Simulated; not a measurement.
The gradient vanishes at this geometry of [Mo(O)2Cl2]+.

```xyz
5

Mo     0.3716    -0.0704     0.1258
O      1.6992    -0.6967    -0.9827
O      0.7519     0.2067     1.7120
Cl    -1.0717     1.5331    -0.7282
Cl    -1.7510    -0.9727    -0.1269
```
Charge +1, spin multiplicity 4.

Question: A frequency calculation with r2SCAN/def2-TZVP with def2 ECPs, unrestricted as run follows. What does it show?

Answer: Minimum. Harmonic wavenumbers (cm⁻¹): 90, 134, 136, 178, 229, 359, 408, 620, 1035. At this level the state lies 256.8 kJ/mol above the end found at multiplicity 2. At this point <S²> = 3.76. Spin–orbit coupling is left out, which matters for heavy atoms.
